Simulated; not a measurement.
Results of a calculation; reference values are marked as such.
All-electron atom: Ho0.5+ in [Xe] 4f9.5 5d1 6s2 (fractional occupations, a model configuration).

Code: a radial shooting solver on a logarithmic mesh with Libxc functionals. Model: Dirac Kohn-Sham, PBE, spin-unpolarised, spherical densities, point nucleus; open shells are shared between the two j in proportion to 2j + 1.

Energy parts (eV):
| part | energy |
|---|---|
| total | -343626.85 |
| kinetic | 378180.78 |
| electron-nucleus | -847932.82 |
| Hartree | 133501.91 |
| exchange-correlation | -7376.71 |

Orbitals (lengths in bohr, moments of r in powers of bohr; r(max) is where P^2 peaks):
orbital,occ.,eigenvalue (eV),<r^4>,r(max)
1s1/2,2,-55451.19,9.252e-07,0.01311
2s1/2,2,-9282.503,0.0001441,0.07478
2p1/2,2,-8834.594,0.00008844,0.05625
2p3/2,4,-7977.698,0.0001195,0.06237
3s1/2,2,-2086.085,0.005496,0.2115
3p1/2,2,-1890.324,0.004950,0.1990
3p3/2,4,-1711.377,0.006196,0.2118
3d3/2,4,-1376.084,0.004388,0.1675
3d5/2,6,-1337.003,0.004703,0.1711
4s1/2,2,-424.5917,0.1335,0.4839
4p1/2,2,-346.8219,0.1501,0.4865
4p3/2,4,-306.4751,0.1879,0.5137
4d3/2,4,-178.4392,0.2601,0.5172
4d5/2,6,-171.0798,0.2797,0.5259
4f5/2,4.07143,-17.4416,1.580,0.5145
4f7/2,5.42857,-16.3655,1.715,0.5194
5s1/2,2,-60.3945,4.551,1.121
5p1/2,2,-38.6616,7.537,1.216
5p3/2,4,-33.1237,9.997,1.295
5d3/2,0.4,-6.5442,97.69,1.768
5d5/2,0.6,-6.1575,111.7,1.817
6s1/2,2,-7.5155,306.2,3.071

The highest occupied level is 5d5/2 at -6.158 eV. The density falls to 0.001 e/bohr^3 at r = 4.92 bohr.

Cost: the run behind this took 0.22 s (wall time) on one thread (processor not recorded).
